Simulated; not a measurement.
Reaction (redistribution): `C[SiH](O)Cl` + `F[SiH](Cl)[S][GeH3]` → `C[Si@@H](Cl)S[Si@@H](F)Cl` + `[OH][GeH3]`

Gas-phase electronic energies from the program, PBE0-D4/def2-TZVP geometries. CCSD(T)/CBS adds triple-zeta CCSD(T) − MP2 to the extrapolated MP2 energy (def2 sets, frozen cores). DFT in def2-TZVPP. B3LYP here is the variant with VWN-RPA as its local correlation; programs differ in this. For Ge outer-core shells are correlated without core-valence functions, which leaves a few kJ/mol of doubt a bond. Scalar relativity is left out up to krypton. One conformer a species, not always the lowest.

`C[SiH](O)Cl`:

Z-matrix (Å, degrees):
```
C
Si 1 1.852
H 1 1.092 2 110.4
H 1 1.093 2 110.2 3 119.9
H 1 1.093 2 111.1 3 -119.8
O 2 1.636 1 113.3 3 -178.2
Cl 2 2.066 1 107.5 3 60.3
H 2 1.477 1 112.9 3 -58.5
H 6 0.958 2 118.5 1 -65.6
```

`F[SiH](Cl)[S][GeH3]`:

Cartesian coordinates in Å:
```
F 2.330 -1.790 -0.962
Si 1.370 -0.798 -0.180
Cl 2.155 1.083 -0.320
S -0.522 -0.942 -1.078
Ge -1.513 0.663 0.133
H 1.374 -1.166 1.247
H -0.887 0.674 1.535
H -2.990 0.263 0.187
H -1.318 2.013 -0.564
```

`C[Si@@H](Cl)S[Si@@H](F)Cl`:

```xyz
12

C     0.948    0.266    1.655
Si   -0.759   -0.145    1.075
Cl   -1.719    1.594    0.532
S    -0.762   -1.534   -0.562
Si   -0.189   -0.256   -2.139
F     1.073    0.619   -1.719
Cl    0.344   -1.442   -3.703
H     0.899    0.940    2.513
H     1.517    0.748    0.859
H     1.468   -0.648    1.953
H    -1.577   -0.811    2.112
H    -1.245    0.668   -2.576
```

`[OH][GeH3]`:

Z-matrix (Å, degrees):
```
Ge
O 1 1.783
H 1 1.531 2 104.3
H 1 1.541 2 109.9 3 119.6
H 1 1.541 2 109.9 3 -119.6
H 2 0.959 1 112.7 3 180.0
```

CCSD(T)/CBS gives +0.71 eV.

Task: Another level gave +0.69 eV. Which?
A. HF/def2-TZVPP
B. SCS-MP2/def2-TZVPP
C. B3LYP/def2-TZVPP
D. PBE-D4/def2-TZVPP

Result: B. SCS-MP2/def2-TZVPP 0.69, HF/def2-TZVPP 0.80, PBE-D4 0.63, B3LYP 0.75 eV.

Largest T1 diagnostic among the species: 0.011.

From PBE to PBE0 (25 % exact exchange), in def2-TZVPP and without D4, ΔE moves by +0.04 eV. In def2-TZVPP, CCSD(T) changes the Hartree–Fock value by −0.10 eV (the triples alone add −0.02 eV) and MP2 changes it by −0.11 eV. The D4 term adds −0.07 eV with B3LYP and −0.04 eV with PBE0; it sums over pairs of atoms, weighted by their polarisabilities, and B3LYP, whose exchange is more repulsive, gets the larger term.

CCSD(T)/CBS has its own doubt, a few kJ/mol and more with outer-core shells, so smaller differences from it don't rank the levels.

Wall times of runs on species here (6 to 12 atoms): PBE-D4/def2-TZVPP single point (4 runs), 0.4 to 3.5 s each on 2 to 4 threads, plus one NVIDIA H100 GPU for one of the runs; PBE0-D4/def2-TZVPP single point (4 runs), 0.4 to 4.8 s each on 2 to 4 threads, plus one NVIDIA H100 GPU for one of the runs; PBE0-D4/def2-TZVP relaxation (4 runs), 2.2 to 82 s each on 2 to 4 threads, plus one NVIDIA H100 GPU for one of the runs; CCSD(T)/def2-TZVPP single point (4 runs), 2.5 s to 4.6 min each on 2 to 4 threads, plus one NVIDIA H100 GPU for one of the runs; PBE0-D4/def2-TZVP vibrational analysis (3 runs), 11 s to 3 min each on 2 to 4 threads. They ran on various AMD EPYC, Arm Neoverse and Intel Xeon processors (where recorded). Some hosts and some GPUs were shared, so the times are rough. The program was a development build.
